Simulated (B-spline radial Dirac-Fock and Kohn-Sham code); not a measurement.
## Ts: non-radiative channels of the K vacancy

System: atomic tennessine, configuration [Rn] 5f14 6d10 7s2 7p5 (predicted ground configuration).

Model: independent-particle rates on relativistic LDA orbitals of the hole state (multipoles up to L = 3, Coulomb Auger matrix elements, transition energies from Dirac-Fock). Program: a B-spline atomic structure program. Kinetic energies are configuration averages from the vacuum level; the two-hole energies are estimated from single-hole states. The rates lack the Breit term, which in heavy atoms raises K-L1L1 and K-L1L2.

| transition | kinetic energy (eV) | width (meV) | share (%) |
| --- | --- | --- | --- |
| K-L1L1 | 124793.2 | 562 | 13.6 |
| K-L1L2 | 125839.5 | 1180 | 28.4 |
| K-L1L3 | 139802.8 | 214 | 5.2 |
| K-L2L3 | 140772.1 | 396 | 9.6 |
| K-L3L3 | 154687.6 | 75.1 | 1.8 |
| K-L1M1 | 157856.0 | 237 | 5.7 |
| K-L1M2 | 158355.0 | 281 | 6.8 |
| K-L2M1 | 158894.6 | 199 | 4.8 |
| K-L2M3 | 162858.4 | 96.0 | 2.3 |
| K-L1N2 | 166884.8 | 80.9 | 2.0 |

The listed channels hold 80 % of the non-radiative rate. Summed by principal shells, of 4.14 eV in all: KLL 59.3 %, KLM 25.5 %, KLN 7.3 %, KMM 2.7 %, KLO 2.2 %, KMN 1.5 %.

Values without a named source are computed, but for edge energies of neutral atoms, which are taken from tables.
